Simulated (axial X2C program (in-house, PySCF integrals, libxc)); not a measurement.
## Cm⁺: configurations by level of theory

Computed with an in-house all-electron X2C program for linear molecules (integrals from PySCF), basis dyall-v3z (cores contracted in-house), spin-free (one-electron X2C) and two-component (2c, atomic mean-field Coulomb and Gaunt terms). Energies in eV from the lowest row of each column (rows without correlated energies are left out; n/a marks j-coupled starts, which PBE0 does not hold); electrons by l are Mulliken totals of the Hartree–Fock solution, and PBE0 can relax to another configuration under the same block occupation. Coupled cluster uses truncated natural virtuals with an MP2 remainder. Frozen shells in the correlated columns: 5 s, 4 p, 3 d, 1 f.

The low spin-free determinants:

| electrons by l | M_S, M_L | HF | MP2 | PBE0 |
| --- | --- | --- | --- | --- |
| s14 p30 d30 f21 | 7/2, 0 | 0.01 | 0.00 | 0.00 |
| s13 p30 d31 f21 | 9/2, 2 | 0.02 | 0.84 | 0.51 |
| s13 p30 d31 f21 | 9/2, 1 | 0.04 | 0.85 | 0.44 |
| s13 p30 d31 f21 | 9/2, 0 | 0.00 | 0.85 | 0.41 |
| s13 p30 d30 f22 | 7/2, 0 | 2.58 | 0.89 | 0.20 |
| s13 p30 d30 f22 | 7/2, 3 | 2.60 | 0.90 | 0.42 |
| s13 p30 d30 f22 | 7/2, 1 | 2.63 | 0.92 | 0.24 |
| s13 p30 d30 f22 | 7/2, 2 | 2.68 | 0.94 | 0.25 |

And the two-component ones:

```
 electrons by l  2M_J    HF   MP2  PBE0
s14 p30 d30 f21     7  0.00  0.00  0.05
s13 p30 d30 f22    13  2.17  0.48  0.00
s13 p30 d30 f22    11  2.42  0.70  0.01
s13 p30 d30 f22     9  2.53  0.82  0.17
s13 p30 d30 f22     7  2.61  0.93  0.28
s13 p30 d31 f21    11  0.12  0.94  0.58
s13 p30 d30 f22     9  2.65  0.99  0.41
s13 p30 d30 f22     5  2.80  1.09  0.46
```

Tabulated ground level (NIST Atomic Spectra Database): J = 7/2; in such heavy atoms levels mix terms and configurations.

Spin-free rows of one term, and 2c rows of one J level, should be degenerate; broken spherical symmetry, the missing current term of PBE0 and determinants that mix terms or J levels spread them. The search is wide but not exhaustive and can miss a configuration; gaps between s and d configurations can be off by some tenths of an eV with this basis and core.

The run took 2.8 min on 1 thread of Arm Neoverse V2, on a shared host.
